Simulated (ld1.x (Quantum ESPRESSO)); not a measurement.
Plane-wave convergence, RRKJ potential for Ta

```
Element                 : tantalum
Generator               : ld1.x (Quantum ESPRESSO) 7.5
Type                    : norm-conserving RRKJ (Kleinman–Bylander form)
Functional              : PBEsol
Relativity              : scalar-relativistic
Frozen core             : [Kr] 4d10 4f14
Valence charge          : 13
Reference configuration : 5s2 5p6 5d3 6s1 6p1
Partial waves           : 5s (bound): rc 1.15 bohr; 5p (bound): rc 1.55 bohr; 5d (bound): rc 1.90 bohr
Local potential         : all-electron potential smoothed inside 1.10 bohr (lloc = -2)
Core correction         : none
rho0                    : 0.005
```

Occupied shells without a wave of their own: 6p, 6s. They enter only through the test configuration that unscreens the potential.

The pseudo-atom Hamiltonian at the reference potential is diagonalised in spherical Bessel functions j_l(qr) that vanish at 20 bohr, with q² up to the cutoff. All-electron valence levels (Ry): 5s -5.4805, 6s -0.4732, 5p -3.0097, 6p -0.1544, 5d -0.3618.

Task: How do the lowest levels (Ry) of each channel move with the cutoff, and are there ghosts?

Result:

| cutoff (Ry) | s #1 | s #2 | s #3 | p #1 | p #2 | p #3 | d #1 | f #1 | Σ f·Δε (mRy) |
| --- | --- | --- | --- | --- | --- | --- | --- | --- | --- |
| 8 | -4.3997 | -0.3937 | -0.0167 | -2.5062 | -0.1162 | 0.0329 | -0.1602 | 0.0889 | 5917.3 |
| 21 | -4.9390 | -0.4267 | -0.0202 | -2.9226 | -0.1531 | 0.0251 | -0.3562 | 0.0889 | 1682.8 |
| 40 | -5.3967 | -0.4710 | -0.0249 | -2.9867 | -0.1552 | 0.0248 | -0.3616 | 0.0889 | 320.2 |
| 70 | -5.4274 | -0.4747 | -0.0253 | -3.0095 | -0.1562 | 0.0246 | -0.3618 | 0.0889 | 116.6 |
| 110 | -5.4725 | -0.4814 | -0.0260 | -3.0097 | -0.1562 | 0.0246 | -0.3619 | 0.0889 | 18.0 |
| 200 | -5.4806 | -0.4827 | -0.0262 | -3.0098 | -0.1562 | 0.0246 | -0.3619 | 0.0889 | 0.3 |
| 400 | -5.4807 | -0.4828 | -0.0262 | -3.0098 | -0.1562 | 0.0246 | -0.3619 | 0.0889 | 0.0 |

Result: no extra level below or beside the all-electron valence levels (s, p, d, f tested); 10 mRy is reached at 120 Ry and 1 mRy at 160 Ry.

Its largest configuration-test error is -513 meV.

Run time: the calculation behind this took 3.6 s on one thread (processor not recorded).
